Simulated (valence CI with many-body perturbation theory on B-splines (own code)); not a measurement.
Values are calculated unless marked as measured or tabulated.
# Cm LXXXIV: what each term of the Hamiltonian does

Method: configuration interaction combined with many-body perturbation theory (CI+MBPT): three valence electrons over a frozen Dirac-Fock core [Ne], radial functions for each j: 11 s, 11 p, 9 d, 7 f, 5 g, 2 h, 1 i, with the one-electron correlation potential Σ1 (screened to all orders), the two-electron term Σ2, the three-electron term Σ3, Breit, model QED; selected single and double excitations, second order for the rest (own B-spline code, finite nucleus).

The last digits are not significant, and no measured levels were compared; by estimate large intervals hold to a few tenths of a per cent, small ones and those within an open d or f shell to about a per cent.

Each rung adds one term. CI alone is the Dirac-Coulomb CI over the frozen core; QED comes last and gives the full result, which names the levels. Energies are above (3s^2 3p1/2) J=1/2 on the same rung, in eV.

Levels are named by their leading jj configuration (3d3/2^4 stands for four electrons in 3d with j = 3/2), which in mixed levels can hold well under half, so a name can repeat and another be missing. Letters in brackets count levels of one name in rising energy.

| Level | CI alone | + Σ1 | + Σ2 | + Σ3 | + Breit | Full |
| --- | --- | --- | --- | --- | --- | --- |
| (3s 3p1/2^2) J=1/2 | 262.4 | 262.0 | 261.9 | 261.9 | 273.5 | 261.9 |
| (3s^2 3p3/2) J=3/2 | 1325.3 | 1325.7 | 1325.9 | 1325.9 | 1311.3 | 1311.7 |
| (3s 3p1/2 3p3/2) J=3/2 [a] | 1542.1 | 1542.1 | 1542.6 | 1542.6 | 1539.0 | 1528.0 |
| (3s 3p1/2 3p3/2) J=5/2 | 1570.7 | 1570.8 | 1571.0 | 1571.0 | 1565.6 | 1554.5 |
| (3s 3p1/2 3p3/2) J=3/2 [b] | 1592.8 | 1592.9 | 1592.9 | 1592.9 | 1585.1 | 1576.7 |
| (3s 3p1/2 3p3/2) J=1/2 | 1611.7 | 1611.8 | 1611.4 | 1611.4 | 1608.1 | 1596.9 |
| (3s^2 3d3/2) J=3/2 | 1664.0 | 1664.0 | 1663.4 | 1663.3 | 1651.4 | 1645.7 |
| (3s 3p1/2 3d3/2) J=3/2 [a] | 1836.3 | 1836.0 | 1836.2 | 1836.2 | 1833.1 | 1818.0 |
| (3p1/2^2 3p3/2) J=3/2 | 1861.9 | 1861.6 | 1861.4 | 1861.4 | 1864.3 | 1844.7 |
| (3s 3p1/2 3d3/2) J=5/2 | 1868.0 | 1867.7 | 1867.7 | 1867.7 | 1861.4 | 1847.1 |
| (3s 3p1/2 3d3/2) J=1/2 | 1906.1 | 1905.8 | 1905.3 | 1905.2 | 1901.3 | 1887.1 |
| (3s^2 3d5/2) J=5/2 | 1921.1 | 1921.5 | 1921.2 | 1921.1 | 1899.7 | 1897.5 |
| (3s 3p1/2 3d3/2) J=3/2 [b] | 1924.1 | 1923.8 | 1923.1 | 1923.0 | 1921.5 | 1904.9 |
| (3s 3p1/2 3d5/2) J=5/2 [a] | 2142.9 | 2142.9 | 2142.8 | 2142.8 | 2132.7 | 2119.0 |
| (3p1/2^2 3d3/2) J=3/2 | 2154.1 | 2153.5 | 2153.0 | 2153.0 | 2160.2 | 2134.4 |
| (3s 3p1/2 3d5/2) J=7/2 | 2167.7 | 2167.7 | 2167.5 | 2167.4 | 2154.9 | 2141.2 |
| (3s 3p1/2 3d5/2) J=5/2 [b] | 2180.6 | 2180.6 | 2180.3 | 2180.2 | 2169.0 | 2155.4 |
| (3s 3p1/2 3d5/2) J=3/2 | 2183.4 | 2183.4 | 2183.0 | 2182.9 | 2173.4 | 2159.6 |
| (3p1/2^2 3d5/2) J=5/2 | 2455.5 | 2455.2 | 2454.5 | 2454.4 | 2455.3 | 2430.1 |

Task: How does the ionisation energy move along the ladder, and which term matters most?

Result: CI alone 12974, + Σ1 12976, + Σ2 12976, + Σ3 12976, + Breit 12949, + QED 12946 eV. The largest step is Breit, -27 eV. NIST lists 12950 ± 190 eV (theoretical).

The run behind this took 78 s on one thread of Arm Neoverse V2. The host was shared, so the time is rough.
